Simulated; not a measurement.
Cost and result up the ladder for C10HCo3O9 (relaxed from a model of Co3(CO)9(mu3-CH), whose bonding it doesn't keep) (23 atoms). Total charge 0; singlet. Geometry: PBE-D4/def2-SVP.

```
atom   x (Å)   y (Å)   z (Å)
  C1   0.904  -0.810  -0.348
  H2   1.695  -1.518  -0.652
 Co3  -0.990  -0.984  -0.291
  C4  -0.963  -2.643  -0.891
  O5  -0.944  -3.730  -1.286
  C6  -2.736  -0.611  -0.044
  O7  -3.859  -0.392   0.109
  C8  -0.766  -1.316   1.622
  O9  -1.199  -1.979   2.484
Co10   0.571   0.073   1.304
 C11   1.438   1.624   0.493
 O12   2.163   2.503   0.763
 C13   1.961  -0.662   2.105
 O14   2.871  -1.144   2.631
 C15  -0.187   1.123   2.557
 O16  -0.660   1.791   3.372
Co17   0.425   0.906  -1.015
 C18   1.686   0.899  -2.249
 O19   2.514   0.895  -3.057
 C20  -0.998  -0.015  -1.987
 O21  -1.553   0.006  -3.018
 C22  -0.421   2.484  -1.226
 O23  -0.950   3.499  -1.376
```

The program on 2 threads of AMD EPYC 7R13 on a shared host and a share (18 GiB) of an NVIDIA H100 80GB HBM3. Times are rough, and most runs start from the orbitals of an earlier one. No level here is sound enough to serve as a yardstick. Binding counts from free atoms at the same level (C triplet, H doublet, Co quartet, O triplet; other spins of the atoms weren't run), without zero-point energy or a counterpoise term.

B3LYP takes the VWN-RPA correlation. Single mean-field runs in def2-TZVP are fitted with def2-universal-jkfit.

Run but left out: HF/STO-3G (restricted singlet, unstable in another Hartree–Fock run and untested here); MP2/def2-SVP (restricted singlet, unstable towards broken spin symmetry).

```json
{"level": "PBE0-D4/def2-TZVP", "functions": "730", "wall time": "4.7 s"}
{"level": "PBE-D4/def2-SVP", "functions": "364", "wall time": "5 s"}
{"level": "B3LYP-D4/def2-TZVP", "functions": "730", "wall time": "5.5 s"}
{"level": "PBE-D4/def2-TZVP (with forces)", "functions": "730", "wall time": "7 s"}
{"level": "r2SCAN-D4/def2-TZVP", "functions": "730", "wall time": "7 s"}
{"level": "PBE0-D4/def2-SVP", "functions": "364", "wall time": "7.5 s"}
{"level": "ωB97M-V/def2-TZVP", "functions": "730", "wall time": "13 s"}
{"level": "ωB97X-V/def2-TZVP (with forces)", "functions": "730", "wall time": "14 s"}
```

**Question.** Estimate what each level gives for the binding energy per atom (eV).

**Answer.** 
```json
{"level": "PBE0-D4/def2-TZVP", "binding energy per atom (eV)": "5.43", "remarks": "restricted SCF unstable in HF"}
{"level": "PBE-D4/def2-SVP", "binding energy per atom (eV)": "6.21", "remarks": "–"}
{"level": "B3LYP-D4/def2-TZVP", "binding energy per atom (eV)": "5.38", "remarks": "restricted SCF unstable in HF"}
{"level": "PBE-D4/def2-TZVP (with forces)", "binding energy per atom (eV)": "6.01", "remarks": "restricted SCF unstable in HF"}
{"level": "r2SCAN-D4/def2-TZVP", "binding energy per atom (eV)": "5.66", "remarks": "restricted SCF unstable in HF"}
{"level": "PBE0-D4/def2-SVP", "binding energy per atom (eV)": "5.55", "remarks": "restricted SCF unstable in HF"}
{"level": "ωB97M-V/def2-TZVP", "binding energy per atom (eV)": "5.41", "remarks": "restricted SCF unstable in HF"}
{"level": "ωB97X-V/def2-TZVP (with forces)", "binding energy per atom (eV)": "5.39", "remarks": "restricted SCF unstable in HF"}
```
